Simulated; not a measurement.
Effect of the nuclear size on neutral moscovium, [Rn] 5f14 6d10 7s2 7p3. Method: Dirac Kohn-Sham, relativistic LDA (MacDonald-Vosko exchange, VWN5 correlation), spin-unpolarised, spherical densities, finite nucleus; open shells fill j = l - 1/2 first; Fermi nuclear charge, rms radius 6.1 fm; computed with a radial shooting solver on a logarithmic mesh with Libxc functionals. The rms radius is varied about that value; shifts are against it.

rms radius (fm),total energy shift (eV),density at nucleus (e/bohr^3),1s1/2 shift (meV),2s1/2 shift (meV),6s1/2 shift (meV),6p1/2 shift (meV),7s1/2 shift (meV),7p1/2 shift (meV),7p3/2 shift (meV)
5.243,-955,5.233e+07,-332000,-73400,-396,-59.2,-52.8,-1.87,3.53
5.6092,-549,4.893e+07,-191000,-42200,-227,-34.1,-30.3,-1.08,2.03
6.1036,0,4.498e+07,0.000,0.000,0.000,0.000,0.000,0.000,0.000
6.5064,448,4.221e+07,156000,34300,185,27.9,24.7,0.887,-1.66
6.7506,719,4.068e+07,250000,55100,297,45.0,39.6,1.43,-2.68

Slopes of the eigenvalues against <r^2> in GHz/fm^2, as finite differences over the two radii next to the reference (eigenvalue slopes, not the field-shift constants of lines): 1s1/2 7710000, 2s1/2 1700000, 6s1/2 9180, 6p1/2 1380, 7s1/2 1220, 7p1/2 43.7, 7p3/2 -82.2.

Cost: 5 timed runs behind this needed 0.26 s of wall time each, on one thread (processor not recorded).
